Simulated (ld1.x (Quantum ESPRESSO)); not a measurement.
# Logarithmic derivatives: Li, PAW

```json
{
  "Element": "Li",
  "Generator": "ld1.x (Quantum ESPRESSO) 7.5",
  "Type": "PAW",
  "Functional": "LDA (PZ)",
  "Relativity": "scalar-relativistic",
  "Frozen core": "none",
  "Valence charge": "3",
  "Reference configuration": "1s2 2s1 2p0",
  "Partial waves": "1s (bound): rcut 0.95, rcutus 1.10 bohr; 2s (bound): rcut 0.95, rcutus 1.10 bohr; 2p (bound, empty): rcut 3.45, rcutus 5.04 bohr; 2p channel at 0.6 Ry: rcut 3.45, rcutus 5.04 bohr; 3d channel at 0.35 Ry: rcut 4.00, rcutus 5.15 bohr; 3d channel at 3 Ry: rcut 4.00, rcutus 5.15 bohr",
  "Local potential": "all-electron potential smoothed inside 1.85 bohr (lloc = -1)",
  "Core correction": "none",
  "Augmentation charge": "BESSEL, radius 0.95 bohr"
}
```

The phase is arctan(r·u′/u) with u = r·R(r), unwrapped; energies in Ry, scanned from -6 to 5 Ry. A pole is an energy at which the radial function vanishes at the test radius. The pseudo phase is shifted by a multiple of π to meet the all-electron one at the reference energy, and phase errors are pseudo minus all-electron; the curves can meet again beyond the range given. Levels narrower than the energy grid can be missing from the lists of poles.

**Question.** For each channel, where are the poles, and over which energies does the pseudopotential scatter like the atom?

**Answer.**

| channel | radius (bohr) | reference energy (Ry) | poles, all-electron | poles, pseudo | unbroken range about the reference energy with phases within 0.05 rad | phase error 1 Ry above the reference energy (rad) |
| --- | --- | --- | --- | --- | --- | --- |
| s | 5.58 | -0.21 | -0.09, 1.12, 3.08 | -0.09, 1.12, 3.09 | below 4.2 | +0.000 |
| p | 5.58 | -0.08 | 0.08, 1.12, 2.83 | 0.10, 0.97, 3.93 | below 0.2 | -0.061 |
| d | 5.58 | 0.35 | 0.66, 2.10, 4.20 | 0.66, 2.09, 4.20 | below 1.2 | -0.062 |

The ghost test of this file was not conclusive. Its overlap operator is not positive definite in a basis up to 400 Ry (lowest eigenvalue p -37.26), so the file is unfit for use: the generalised eigenproblem breaks down once the basis is large enough, and its test numbers describe a broken file.

Phases in the d channel:

```tsv
E (Ry)	all-electron	pseudo
-6.00	1.498	1.498
-5.74	1.496	1.496
-5.48	1.494	1.495
-5.22	1.493	1.493
-4.96	1.491	1.491
-4.70	1.488	1.489
-4.44	1.486	1.486
-4.18	1.484	1.484
-3.92	1.481	1.481
-3.66	1.478	1.478
-3.40	1.474	1.474
-3.14	1.470	1.470
-2.88	1.466	1.466
-2.62	1.461	1.461
-2.36	1.455	1.455
-2.10	1.448	1.448
-1.84	1.440	1.440
-1.58	1.430	1.430
-1.32	1.417	1.417
-1.06	1.400	1.400
-0.80	1.376	1.376
-0.54	1.338	1.338
-0.28	1.266	1.266
-0.02	1.059	1.060
0.24	-0.477	-0.476
0.50	-1.443	-1.443
0.76	-1.631	-1.631
1.02	-1.811	-1.814
1.28	-2.932	-3.015
1.54	-4.460	-4.472
1.80	-4.630	-4.634
2.06	-4.703	-4.705
2.32	-4.759	-4.761
2.58	-4.829	-4.830
2.84	-4.995	-4.996
3.10	-6.696	-6.698
3.36	-7.641	-7.643
3.62	-7.761	-7.762
3.88	-7.813	-7.814
4.14	-7.847	-7.847
4.40	-7.876	-7.875
4.66	-7.909	-7.905
4.92	-7.955	-7.945
```

Run time: the run behind this needed 0.88 s of wall time on one thread (processor not recorded).
